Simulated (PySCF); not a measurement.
## Effect of structural changes

Computed, not measured: TDDFT B3LYP/def2-SVPD circular dichroism and optical rotation, one conformer, gas phase (PySCF). Geometry: GFN2-xTB.

Each molecule in one low-energy conformer. The parent is F[C@@H]1C=C[C@@H]2C[C@]12Cl.

Question: How does the specific rotation at 589.3 nm (origin-invariant length gauge) change along this series?
- F[C@@H]1C=C[C@@H]2C[C@]12Cl (base)
- F[C@H]1C=C[C@@H]2C[C@@]21Cl (diastereomer)

Answer: 
| molecule | [α]589 (deg dm⁻¹ (g/mL)⁻¹) | S1 (eV) | R(S1), velocity form (10⁻⁴⁰ esu² cm²) |
| --- | --- | --- | --- |
| F[C@@H]1C=C[C@@H]2C[C@]12Cl | -175.5 | 5.58 | -34.2 |
| F[C@H]1C=C[C@@H]2C[C@@]21Cl | +14.7 | 5.65 | -8.9 |

The specific rotation at 589.3 nm (origin-invariant length gauge) is lowest for F[C@@H]1C=C[C@@H]2C[C@]12Cl and highest for F[C@H]1C=C[C@@H]2C[C@@]21Cl.

Two timed runs behind this (inputs of 14 atoms) needed 1.8 min of wall time each, on one thread of Arm Neoverse V1. The hosts were shared with other jobs, which can slow a run.
